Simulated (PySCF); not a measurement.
C₆H₄F₂, SMILES C(=C=C[C@@H](F)C#C)F. Heavy atoms are numbered as in [CH:1]#[C:2][C@H:3]([F:4])[CH:5]=[C:6]=[CH:7][F:8]. Hydrogens are named by the atom that carries them.

The structure is a stationary point at PBE0-D3(BJ)/def2-SVP. The structure was generated by enumeration; whether it is a known compound was not checked. The values are those of a single conformer.

Computed with CAM-B3LYP/def2-TZVP (PySCF).

ESP charges are fitted to the potential on shells at 1.4 to 2.0 van der Waals radii. Atomic charges (e), one atom of each kind:

```csv
atom,IAO,meta-Löwdin,Löwdin,Mulliken,ESP fit
C1 (CH),-0.20,-0.18,-0.07,-0.10,-0.39
C2,-0.05,-0.05,-0.08,-0.13,-0.10
C3 (CH),0.19,0.22,-0.32,0.13,0.48
F4,-0.31,-0.30,0.16,-0.21,-0.24
C5 (CH),-0.16,-0.12,-0.12,-0.18,-0.26
C6,-0.05,-0.05,-0.07,0.01,-0.03
C7 (CH),0.13,0.15,-0.28,0.03,-0.02
F8,-0.27,-0.26,0.17,-0.19,-0.13
H on C1,0.21,0.18,0.14,0.22,0.31
H on C3,0.17,0.14,0.17,0.12,0.05
H on C5,0.17,0.14,0.17,0.16,0.16
H on C7,0.17,0.14,0.14,0.13,0.16
```

Problem. Give the Mayer and Wiberg (Löwdin basis) orders of the bonds. (Estimate from the structure and the level; the computed values follow.)

Solution. 
```
bond   Mayer  Wiberg
-----  -----  ------
C1–C2   2.98    2.96
C2–C3   1.04    1.22
C3–F4   1.10    1.65
C3–C5   0.97    1.14
C5–C6   1.99    2.03
C6–C7   1.87    2.06
C7–F8   1.10    1.76
```
